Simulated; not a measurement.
Values are calculated unless marked as measured or tabulated.
All-electron atom: Rf XI in [Rn] 5f8. Code: a radial shooting solver on a logarithmic mesh with Libxc functionals. Model: scalar-relativistic Kohn-Sham, PBE, spin-polarised, spherical densities, point nucleus; open shells are filled with parallel spins first (spin-orbit coupling, left out, can overturn this in heavy ions).

Normalised radial functions P(r) = r R(r), r in bohr:

r,6p up
0.0008493,0.0037
0.001308,0.0072
0.001999,0.0137
0.003079,0.0262
0.004705,0.0485
0.007247,0.0870
0.01107,0.1437
0.01706,0.2098
0.02607,0.2359
0.04015,0.1301
0.06135,-0.1396
0.0945,-0.3213
0.1444,0.0190
0.2207,0.4449
0.3399,-0.1275
0.5194,-0.6132
0.8,0.4538
1.222,1.1053
1.883,0.4688
2.877,0.0469

6p up: eigenvalue -180.80 eV, 4 radial nodes at r = 0.0503, 0.142, 0.321, 0.693 bohr, <r> = 1.23 bohr, 90 % of the charge inside 1.72 bohr.

The calculation behind this needed 0.65 s (wall time) on one thread (processor not recorded).
